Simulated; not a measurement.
Species: Ho4+. Configuration: [Xe] 4f9 (the NIST ground configuration). Method: scalar-relativistic Kohn-Sham, PBE, spin-polarised, spherical densities, finite nucleus; open shells are filled with parallel spins first (spin-orbit coupling, left out, can overturn this in heavy ions); Fermi nuclear charge, rms radius 5.2022 fm; computed with a radial shooting solver on a logarithmic mesh with Libxc functionals.

Local quantities along the radius. ELF = 1/(1 + alpha^2) is the electron localisation function; alpha = (tau - tau_W)/tau_unif compares the Pauli kinetic energy density with that of the uniform gas (summed over spins); r v_xc is r times the local exchange-correlation potential of spin up (hartree bohr). tau is taken from the large components.

r (bohr)	ELF	alpha	r v_xc
0.0009991	0.999	0.02379	-0.1225
0.001333	0.999	0.02475	-0.1381
0.001777	0.999	0.02655	-0.1600
0.002352	0.999	0.02950	-0.1882
0.003137	0.999	0.03447	-0.2248
0.004183	0.998	0.04274	-0.2689
0.00558	0.997	0.05714	-0.3199
0.007442	0.993	0.08394	-0.3754
0.009926	0.981	0.1385	-0.4306
0.01313	0.939	0.2557	-0.4777
0.01752	0.777	0.5353	-0.5127
0.02336	0.463	1.076	-0.5344
0.03116	0.329	1.429	-0.5653
0.04156	0.495	1.010	-0.6811
0.05543	0.717	0.6287	-0.8260
0.07334	0.704	0.6491	-0.8996
0.09782	0.424	1.165	-0.8936
0.1305	0.391	1.247	-0.9656
0.174	0.688	0.6735	-1.182
0.2321	0.673	0.6977	-1.206
0.3096	0.253	1.718	-1.047
0.4129	0.513	0.9748	-1.281
0.5463	0.721	0.6217	-1.449
0.7286	0.498	1.005	-1.321
0.9718	0.341	1.391	-1.173
1.296	0.595	0.8251	-1.152
1.729	0.630	0.7659	-0.9461
2.306	0.286	1.581	-0.6258
3.051	0.024	6.411	-0.4470
4.069	0.000	63.42	-0.1671

On this mesh the ELF has minima near r = 0.031, 0.11, 0.31, 0.97 bohr, which separate the shells, and maxima near 0.064 (0.74), 0.20 (0.74), 0.55 (0.72), 1.5 (0.66).

Self-consistent cycle (total energy in hartree, residual of the potential): 1: -12590.17768, 2e+01; 2: -12607.53256, 8e+00; 3: -12611.86753, 1e+00; 4: -12611.76955, 2e+00; 5: -12612.07151, 5e-02; 6: -12612.07682, 5e-03; 7: -12612.07679, 6e-03; 8: -12612.07680, 2e-03; 9: -12612.07680, 2e-04; 10: -12612.07680, 7e-05; 11: -12612.07680, 9e-06; 12: -12612.07680, 7e-06; 13: -12612.07680, 9e-08; 14: -12612.07680, 1e-08; 15: -12612.07680, 2e-09.

Timing: the calculation behind this took 0.36 s of wall time on one thread (processor not recorded).
